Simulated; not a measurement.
Bonds to the group Y in Y-Te(OH). All species are isolated molecules in the gas phase. Each species was relaxed from one start; no search for lower structures was made at this level. In the def2 sets, heavy atoms carry core potentials. Strings in code marks are SMILES.

Computed with B3LYP-D3(BJ)/def2-TZVP // B3LYP-D3(BJ)/def2-SVP run with an electronic-structure code. B3LYP has the VWN-RPA correlation part, as in Gaussian.

| species | adiabatic ionisation energy (no zero-point term) (eV) | HOMO (eV) | hole reorganisation energy (four-point) (eV) | HOMO–LUMO gap (eV) |
|---|---|---|---|---|
| Y = methyl (`O[Te]C` (C–Te–O–H torsion 91°)) | 7.92 | -5.83 | 0.558 | 3.99 |
| Y = isopropyl (`CC(C)[Te]O` (C–C–Te–O torsion -42°, C–Te–O–H torsion 94°)) | 7.69 | -5.77 | … | … |
| Y = n-butyl (`C(C)CC[Te]O`) | 7.69 | -5.78 | 0.558 | 3.94 |
| Y = tert-butyl (`CC(C)(C)[Te]O` (C–C–Te–O torsion 58°, C–Te–O–H torsion 94°)) | … | -5.74 | … | 3.92 |
| Y = 2,2,2-trifluoroethyl (`O[Te]CC(F)(F)F` (H–O–Te–C torsion -81°, O–Te–C–C torsion 80°)) | 8.39 | -6.33 | … | 4.08 |
| Y = cyclopentyl (`C1CCCC1[Te]O` (H–O–Te–C torsion -89°, O–Te–C–C torsion 46°)) | 7.57 | -5.74 | … | 3.94 |

Question: Fill in the missing entries.

Answer: 
- Y = isopropyl (`CC(C)[Te]O` (C–C–Te–O torsion -42°, C–Te–O–H torsion 94°)), hole reorganisation energy (four-point) (eV): 0.581
- Y = isopropyl (`CC(C)[Te]O` (C–C–Te–O torsion -42°, C–Te–O–H torsion 94°)), HOMO–LUMO gap (eV): 3.96
- Y = tert-butyl (`CC(C)(C)[Te]O` (C–C–Te–O torsion 58°, C–Te–O–H torsion 94°)), adiabatic ionisation energy (no zero-point term) (eV): 7.59
- Y = tert-butyl (`CC(C)(C)[Te]O` (C–C–Te–O torsion 58°, C–Te–O–H torsion 94°)), hole reorganisation energy (four-point) (eV): 0.612
- Y = 2,2,2-trifluoroethyl (`O[Te]CC(F)(F)F` (H–O–Te–C torsion -81°, O–Te–C–C torsion 80°)), hole reorganisation energy (four-point) (eV): 0.703
- Y = cyclopentyl (`C1CCCC1[Te]O` (H–O–Te–C torsion -89°, O–Te–C–C torsion 46°)), hole reorganisation energy (four-point) (eV): 0.623
